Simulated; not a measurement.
Task: All-electron atom: Lr1.6+ in [Rn] 5f14 7s1.4 (fractional occupations, a model configuration). Calculated with a radial shooting solver on a logarithmic mesh with Libxc functionals: Dirac Kohn-Sham, PBE, spin-unpolarised, spherical densities, finite nucleus; Fermi nuclear charge, rms radius 5.95 fm (estimated from 0.836 A^(1/3) + 0.57 fm). Some entries of the table are withheld. Estimate them.

orbital  occ.  eigenvalue (eV)  r(max) (bohr)
1s1/2       2        -153264.0       0.006496
2s1/2       2        -29951.03        0.04045
2p1/2       2        -29053.52        0.02771
2p3/2       4        -22223.44        0.03820
3s1/2       2        -7830.517         0.1151
3p1/2       2        -7406.070         0.1056
3p3/2       4        -5786.671         0.1261
3d3/2       4        -5120.193        0.09607
3d5/2       6        -4816.670         0.1013
4s1/2       2        -2129.028         0.2550
4p1/2       2        -1928.349         0.2498
4p3/2       4        -1482.959         0.2882
4d3/2       4        -1167.413         0.2746
4d5/2       6        -1089.805         0.2850
4f5/2       6        -674.0439         0.2364
4f7/2       8        -652.1092         0.2409
5s1/2       2        -507.3145         0.5157
5p1/2       2        -422.5572            (1)
5p3/2       4        -304.3070            (2)
5d3/2       4        -180.4974         0.6308
5d5/2       6        -163.1928         0.6540
6s1/2       2         -83.0862          1.074
6p1/2       2         -57.1953            (3)
6p3/2       4         -38.6757            (4)
5f5/2       6         -25.9154         0.7559
5f7/2       8         -23.2579         0.7724
7s1/2     1.4         -15.4365          2.714

Result: 
(1) 5p1/2 r(max) (bohr): 0.5244
(2) 5p3/2 r(max) (bohr): 0.5998
(3) 6p1/2 r(max) (bohr): 1.157
(4) 6p3/2 r(max) (bohr): 1.378

Run time: the run behind this needed 0.19 s of wall time on one thread (processor not recorded).
